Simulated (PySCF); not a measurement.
Structure elucidation problem

An unknown has the formula C₆H₁₀OSi. Its calculated NMR data are:

¹H NMR (400 MHz, computed): δ 6.63 (d, 1H), 6.59 (m, 1H), 6.37 (d, 1H), 6.06 (br s, 1H), 5.70 (br s, 1H), 4.89 (m, 1H), 4.50 (m, 1H), 4.19 (s, 3H).

¹³C{¹H} NMR (computed): δ 157.4, 155.7, 142.6, 137.0, 123.5, 97.6.

Averaged over atoms made equivalent by symmetry, fast rotation or ring inversion, relativity neglected, a single conformation, no solvent. GFN2-xTB geometry; shieldings: GIAO PBE0/pcSseg-1; PySCF 2.14.

Scale: ¹H (31.72 ppm), ¹³C (186.93 ppm) vs TMS (reference shieldings calculated alike).

**Question.** Choose the structure that fits.
A. C=CO/C=C/C(=C)[SiH3]
B. C#CC(=O)C(C)(C)[SiH3]
C. COC1=CC(C)=C[SiH2]1

**Answer.** A. 

- Rings plus π bonds: 3 (no ring in the answer).
- 6 carbon signals for 6 carbons: no two carbons are equivalent.
- Carbon types of the structure: 1 × C, 3 × CH, 2 × CH2, leaving 3 H on heteroatoms.
- δC 157.4, 155.7: alkene carbon bearing oxygen; an sp2 carbon further deshielded by the attached heteroatom.
- δC 142.6: fully substituted alkene carbon; as expected for a trigonal carbon in a double bond.
- δC 137.0: terminal =CH2 carbon; the olefinic region.
- δC 123.5, 97.6: β carbon of an enol-ether or enamine type C=C.
- δH 6.06, 5.70: hydrogen on a terminal =CH2 carbon; a vinylic proton, deshielded by the sp2 carbon and the C=C anisotropy.

The others: C#CC(=O)C(C)(C)[SiH3] would give 5 carbon signals, not 6; COC1=CC(C)=C[SiH2]1 would give 5 signals for carbon-bound and other non-exchanging H, not 8.

Shifts are as computed. Against solution values, carbons near 30 ppm lie about +3 ppm off and those near 130 ppm about +5 ppm. Of 1309 compounds with measured shifts, 239 miss one by over three times the rms of a fit or turn the order of signals round; such compounds aren't used in these exercises. No couplings were computed; multiplicities are counted from neighbouring protons, with m where these are inequivalent, close in shift, in a saturated or five-membered ring or joined by F or P, and br s for small geminal =CH2 splittings.

Run times: 3 timed runs behind this (PBE0/pcSseg-1 NMR shielding; inputs of 18 atoms) took 23 to 60 s of wall time each, on one thread of AMD EPYC 9R14 or Arm Neoverse N1. The hosts were shared with other jobs.
